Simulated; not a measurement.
A set of 12 reactions (ligand exchange), with CCSD(T)/CBS values in kJ/mol:

```tsv
reaction	ΔE
`O[CH2][Al]([F])[Cl]` + `O[Si](O)(O)O` → `O[Si](O)(O)[O][Al]([F])[Cl]` + CH₃OH	-174.7
`S[SiH2][SiH2]CCl` + H₂S → `S[SiH2]CCl` + `[SiH3]S`	-61.2
`[SiH3][SiH2]BC=S` + H–F → `FB[SiH2][SiH3]` + `C=S`	-86.8
`O[SiH2][Al]([OH])[OH]` + `N[SiH3]` → `O[SiH2]N[SiH3]` + `[OH][AlH][OH]`	-84.1
`C#[C][GaH][SH]` + CH₃OH → `C[O][GaH][SH]` + `C#C`	-18.1
`C[SiH](O)C=O` + CH₃OH → `CO[SiH](O)C=O` + CH₄	-111.8
`C[SiH](O)BO` + HBr → `C[SiH](O)Br` + `BO`	-145.6
`C[SiH](N)[SiH2]O` + `BN` → `BN[SiH2]O` + `C[SiH2]N`	-72.3
`O[CH2][In]([F])[SiH3]` + H–F → `[F][In]([F])[SiH3]` + CH₃OH	-101.6
`[NH2][GeH]([F])[SiH3]` + `O[SiH2][SiH2]O` → `O[SiH2][SiH2]O[SiH3]` + `[NH2][GeH2][F]`	-89.7
`C[SiH](S)C=O` + NH₃ → `C[SiH](N)S` + `C=O`	-66.5
`C[Si](F)(F)CO` + H–F → `C[Si](F)(F)F` + CH₃OH	-169.2
```

Program: an electronic-structure code. Geometries: PBE0-D4/def2-TZVP. ΔE: electronic, gas phase. CCSD(T)/CBS adds triple-zeta CCSD(T) − MP2 to the extrapolated MP2 energy (def2 sets, frozen cores). This one scheme is used for every species. DFT in def2-TZVPP. B3LYP here is the variant with VWN-RPA as its local correlation; programs differ in this. Elements past krypton have def2 core potentials. For Br, Ga, Ge, In outer-core shells are correlated without core-valence functions, which leaves a few kJ/mol of doubt a bond. Scalar relativity is left out up to krypton. Each species was taken in one conformer, which may not be the lowest. Close contacts that the SMILES don't draw, and that count in the energies: S···B 2.18 Å in `[SiH3][SiH2]BC=S`.

Task: Give the mean, mean absolute and largest difference (level minus CCSD(T)/CBS, kJ/mol) for: r2SCAN-D4, B3LYP-D4, ωB97X-V, PBE, PBE0, HF/def2-TZVPP, MP2/def2-TZVPP, SCS-MP2/def2-TZVPP, CCSD/def2-TZVPP, CCSD(T)/def2-TZVPP, MP2/def2-QZVPP, SCS-MP2/def2-QZVPP, MP2/CBS(def2), CCSD/CBS(def2). (An estimate is asked.)

Result: Computed: 
```tsv
level	mean	mean absolute	largest
r2SCAN-D4	2.8	4.7	10.3
B3LYP-D4	0.4	3.6	7.6
ωB97X-V	-0.3	4.2	-14.1
PBE	14.2	14.2	25.2
PBE0	8.5	8.5	16.9
HF/def2-TZVPP	-21.1	21.7	-62.8
MP2/def2-TZVPP	-2.8	5.1	-8.8
SCS-MP2/def2-TZVPP	-6.4	6.4	-11.5
CCSD/def2-TZVPP	-2.9	4.1	-17.9
CCSD(T)/def2-TZVPP	0.1	2.0	-6.4
MP2/def2-QZVPP	-3.4	5.6	10.5
SCS-MP2/def2-QZVPP	-7.0	7.0	-11.8
MP2/CBS(def2)	-2.9	5.4	13.4
CCSD/CBS(def2)	-3.0	3.1	-11.5
```

The largest T1 diagnostic in the set is 0.020, for `[SiH3][SiH2]BC=S` (customary mark 0.02).

CCSD(T)/CBS is a level of theory with its own doubt, and the functionals carry their triple-zeta basis error, so these figures describe this set and don't rank the functionals.

Wall-clock times of runs on species here (2 to 14 atoms): PBE0-D4/def2-TZVPP single point (42 runs), 0.15 to 15 s each on 2 to 4 threads; r2SCAN-D4/def2-TZVPP single point (42 runs), 0.45 to 16 s each on 2 to 4 threads; wB97X-V/def2-TZVPP single point (42 runs), 0.4 to 29 s each on 2 to 4 threads; MP2/def2-QZVPP single point (26 runs), 5.5 to 52 s each on 2 to 4 threads, plus one NVIDIA H100 GPU for one of the runs; PBE0-D4/def2-TZVP relaxation (42 runs), 0.6 s to 3.7 min each on 2 to 4 threads, plus one NVIDIA H100 GPU for one of the runs; PBE0-D4/def2-TZVP vibrational analysis (33 runs), 1.2 s to 4.1 min each on 2 to 4 threads, plus one NVIDIA H100 GPU for one of the runs. They ran on various AMD EPYC, Arm Neoverse and Intel Xeon processors (where recorded). Some hosts and some GPUs were shared with other jobs. The program was a development build.
